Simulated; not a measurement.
Exchange energies: the exact (Fock) value of the Kohn-Sham orbitals and density-functional approximations, as 100 (|E| - |E exact|)/|E exact|, negative where the magnitude is too small. Species: Cl2+ [Ne] 3s2 3p3; Sr+ [Kr] 5s1; Ca+ [Ar] 4s1; Kr [Kr]; S4+ [Ne] 3s2. Method: non-relativistic Kohn-Sham, PBE, spin-polarised, spherical densities, point nucleus; computed with a radial shooting solver on a logarithmic mesh with Libxc functionals. Every spin shell is full or empty, so the densities are truly spherical. Functionals are evaluated on that one density, not self-consistently.

| functional | Cl2+ | Sr+ | Ca+ | Kr | S4+ |
|---|---|---|---|---|---|
| exact (hartree) | -26.8943 | -101.776 | -35.0803 | -93.7540 | -23.4997 |
| LDA | -7.88 | -5.44 | -7.39 | -5.51 | -8.19 |
| PBEsol | -3.47 | -2.49 | -3.28 | -2.51 | -3.55 |
| PW91 | -0.14 | +0.01 | -0.09 | +0.03 | -0.09 |
| OPTX | +0.07 | +0.92 | +0.15 | +0.89 | +0.03 |
| G96 | +0.08 | +0.32 | +0.12 | +0.34 | +0.11 |
| TPSS | +0.19 | -0.15 | +0.16 | -0.09 | +0.26 |
| revTPSS | -0.50 | -0.84 | -0.56 | -0.80 | -0.42 |
| r2SCAN | 0.00 | -0.04 | -0.01 | 0.00 | -0.02 |

Time and hardware: 5 timed runs behind this took 0.19 to 0.3 s of wall time each (median 0.23 s), on one thread (processor not recorded).
